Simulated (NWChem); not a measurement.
```
                           SMILES    formula  geometry optimised at
-  ------------------------------  ---------  ---------------------
A              [SiH2](C#C[SiH3])O   C2H6OSi2          PBE0/def2-SVP
B  [Cl][Nb]([Cl])([Cl])([Cl])[Cl]      NbCl5    PBE-D3(BJ)/def2-SVP
C                    [AsH2][GaH2]     GaAsH4    PBE-D3(BJ)/def2-SVP
D       [S]=[Mo](=[NH])([OH])[Cl]  MoNH2SOCl          PBE0/def2-SVP
```

Rank by dipole moment, lowest first, as NWChem gives it at RPBE/def2-SVP; def2 core potentials past Kr. Flexible species stand in one conformer each, which need not be the lowest.

B (0.00 D), C (0.38 D), A (1.36 D), D (3.43 D)
